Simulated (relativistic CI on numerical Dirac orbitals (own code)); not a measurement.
Sensitivity of the levels of Bk43+ to α and to the nuclear radius

These numbers are calculated, not measured: Dirac-Coulomb-Breit CI, separate exchange-only KLI orbitals for each configuration, derivatives by finite differences, unscaled Slater integrals, QED left out (own radial code, finite nucleus).

Configuration list (outside the closed core [Ar] 3d10 4p6 4d10): 4s2.4f8, 4s.4f9, 4f10. Levels of other configurations are missing.

With x = (α/α₀)² − 1 an excitation energy changes as ω = ω₀ + qx; K = 2q/ω₀ is the relative enhancement. Terms are leading LS components, so labels can repeat. The field-shift factor is F = δν/δ⟨r²⟩ for the transition from the lowest level.

Lowest level 4s2.4f8 5G_6.

| Level | ω₀ (cm⁻¹) | q (cm⁻¹) | F (GHz/fm²) |
| --- | --- | --- | --- |
| 4s2.4f8 5D_4 | 15136.1 | -6253 | -0.359 |
| 4s2.4f8 3P_2 | 56555.0 | 7680 | 2.4 |
| 4s2.4f8 7F_5 | 100131.4 | 133600 | 18.3 |
| 4s2.4f8 3P_0 | 104835.7 | 52890 | 8.92 |
| 4s2.4f8 7F_6 | 112274.9 | 107300 | 15.7 |
| 4s2.4f8 7F_3 | 115229.6 | 132900 | 18.5 |
| 4s2.4f8 5D_1 | 138855.6 | 145000 | 20.6 |
| 4s2.4f8 5D_4 | 142477.6 | 111200 | 16.9 |
| 4s2.4f8 3M_10 | 147045.9 | 106000 | 17 |
| 4s2.4f8 3I_7 | 153439.0 | 109000 | 17.2 |
| 4s2.4f8 3K_8 | 168500.5 | 111300 | 18 |
| 4s2.4f8 3G_5 | 171395.5 | 118300 | 18.7 |
| 4s2.4f8 3L_9 | 176194.3 | 112500 | 18.5 |

At this charge energies of transitions that change n are usually good to better than 1 %, and those within a shell (Δn = 0) to a few per cent.

Problem. Which transition from the lowest level has the largest |K|?

Solution. 4s2.4f8 7F_5 at 100131.4 cm⁻¹, K = 2.67.
